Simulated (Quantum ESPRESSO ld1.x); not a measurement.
These are the eigenvalues of the occupied orbitals of an atom or ion with whole-number occupations (Ry). Method: scalar-relativistic Kohn-Sham, revPBE, spin-unpolarised, spherical densities, point nucleus; computed with ld1.x of Quantum ESPRESSO 7.5.

1s: -10838.8
2s: -2684.56
2p: -2324.68

Which element is it, and in what charge state? The configuration may be excited.

Answer. Z = 98, californium, charge +91: Cf91+ in [He] 2s2 2p3. The list shows which subshells hold electrons but not how many an open one holds; the 1s level, -5419.4 hartree, gives Z - s = 104.1 by -(Z - s)^2/2, which with screening and relativity narrows Z to a few neighbours, and the depths of the outer levels then fix element, charge and occupations together.

Cost: the run behind this took 0.67 s on one thread of Intel Xeon at 2.6 GHz. The host was shared with other jobs.
